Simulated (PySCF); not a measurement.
An unknown is described by computed data only.

Elements present: As, C, H and O. Monoisotopic mass: 107.9556 u.

| Quantity | Value |
| --- | --- |
| NMR, other nuclei | isotropic shieldings of nuclei other than C and H, by class: 365 (1 O), 1207 (1 As) ppm [GIAO PBE0/pcSseg-1] |
| UV, first state | lowest singlet excitation: 5.26 eV (236 nm, f = 0.030) [TDDFT CAM-B3LYP/def2-SVPD] |
| Rotational structure | rotational constants A, B, C: 33.103, 4.097, 3.863 GHz [PBE0-D3(BJ)/def2-SVP] |
| 13C NMR | chemical shifts (computed TMS as zero) by class: 58.5 (1 C) ppm [GIAO PBE0/pcSseg-1] |
| XPS | C1s 292.3, O1s 537.9 eV [ΔSCF SCAN, pcX-2 on the ionised atom, pcseg-1 elsewhere, spin-free X2C] |
| Dipole | 1.00 D [CAM-B3LYP/def2-SVPD] |

Gas-phase values; electronic properties from PySCF, density fitting. Levels stand in brackets. The structure is a single PBE0-D3(BJ)/def2-SVP conformer in the gas phase; no vibrational or solvent corrections. The calculation (core ionisation apart) is non-relativistic and has no spin–orbit coupling, an omission that weighs most on arsenic. NMR values are class means; diastereotopic atoms form classes of their own.

Problem. Which formula fits the mass and the elements?

Solution. CH5AsO (calculated 107.9556). No other formula that holds each of these elements comes within 0.0003 u with a fitting electron parity and a possible valence count.

Problem. What is the compound? Reason from the data.

Solution. The one carbon: carbon bonded to O and 3 H (58.5 ppm). The other shieldings belong to: 365 ppm, oxygen bonded to As and C; 1207 ppm, arsenic bonded to O and 2 H. The core levels belong to: C1s 292.3 eV, carbon bonded to O and 3 H; O1s 537.9 eV, oxygen bonded to As and C. No core level of As was computed. By its constants the optimised geometry is an asymmetric top. Structure: AsH2(OMe) (`CO[AsH2]`). The assignments are read from this structure; whether some other isomer fits the data as well wasn't checked.

Time and hardware: 4 timed runs behind this (inputs of 8 atoms) took 5.4 to 9 s of wall time each, on one thread (processor not recorded). Among them: PBE0/pcSseg-1 NMR shielding, 5.4 s; PBE0-D3(BJ)/def2-SVP geometry optimisation, 8.3 s; TDDFT CAM-B3LYP/def2-SVPD, 9 s. Each time covers all that its run computed.
